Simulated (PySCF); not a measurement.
Species: C6H10O.
Z-matrix (Å and degrees, GFN2-xTB geometry), rows numbered from 1:
```
C 
C   1  1.5396
C   2  1.5414  1  100.80
C   3  1.5414  2  108.52  1   -74.64
C   4  1.5397  3  100.79  2    74.58
C   1  1.5413  2  100.78  3    -0.01
O   6  1.4147  1  103.15  2   -34.25
H   1  1.0877  2  113.10  3   119.83
H   1  1.0890  2  111.43  3  -117.21
H   2  1.0877  1  113.12  3  -119.86
H   2  1.0890  1  111.43  3   117.15
H   3  1.0882  2  115.16  1   154.64
H   4  1.0891  3  110.41  2  -167.51
H   4  1.0877  3  112.11  2   -45.99
H   5  1.0877  4  113.09  3  -119.76
H   5  1.0890  4  111.44  3   117.29
H   6  1.0880  1  115.18  2  -154.61
```

The closed-shell SCF was solved with PySCF and density fitting under several settings on one GFN2-xTB geometry (grid level 2 and gas phase unless stated).

| settings | basis functions | SCF cycles | E (Eh) | HOMO (eV) | LUMO (eV) | dipole (D) |
| --- | --- | --- | --- | --- | --- | --- |
| PBE0/pcSseg-1 | 169 | 12 | -309.4727 | -7.46 | 1.29 | 1.56 |
| B3LYP/def2-SVPD | 223 | 13 | -309.6620 | -7.26 | 0.37 | 1.65 |
| revPBE/aug-cc-pVDZ, IEF-PCM dichloromethane | 251 | 15 | -309.8130 | -5.85 | -0.48 | 1.97 |

**Question.** Estimate the rows for these settings: (1) KT3/def2-SVPD, damping 0.2 at the start, DIIS from the seventh cycle; (2) PBE0/6-31G-J, IEF-PCM benzene, grid level 3; (3) OLYP/def2-SVPD, grid level 1.

**Answer.** 
```
                                                            settings  basis functions  SCF cycles     E (Eh)  HOMO (eV)  LUMO (eV)  dipole (D)
KT3/def2-SVPD, damping 0.2 at the start, DIIS from the seventh cycle              223          20  -314.4920      -6.10      -0.23        1.51
                         PBE0/6-31G-J, IEF-PCM benzene, grid level 3              124          12  -309.4762      -7.29       2.41        2.12
                                        OLYP/def2-SVPD, grid level 1              223          10  -309.5394      -5.81      -0.28        1.54
```

**Question.** Over all rows, what range does the HOMO–LUMO gap span?

**Answer.** From 5.37 eV (revPBE/aug-cc-pVDZ, IEF-PCM dichloromethane) to 9.70 eV (PBE0/6-31G-J, IEF-PCM benzene, grid level 3). The functional of the narrowest has no exact exchange, that of the widest 25 % exact exchange.

Cycle counts include a coarse-grid stage where the run had one. KT3 was designed for NMR shieldings or shifts; total energies of different functionals aren't comparable. Geometry: GFN2-xTB; no vibrations or thermal averaging.

Wall time of the runs with 17 atoms in the input: PBE0/6-31G-J indirect spin-spin coupling, 17 s; PBE0/pcSseg-1 NMR shielding, 20 s; TDDFT OLYP/def2-SVPD, 30 s; TDDFT B3LYP/def2-SVPD, 34 s; TDDFT revPBE/aug-cc-pVDZ, 35 s; KT3/def2-SVPD indirect spin-spin coupling, 46 s. They ran on one thread of Intel Xeon 6975P-C (where recorded). This isn't a like-for-like benchmark. Some hosts were shared with other jobs, which can slow a run.
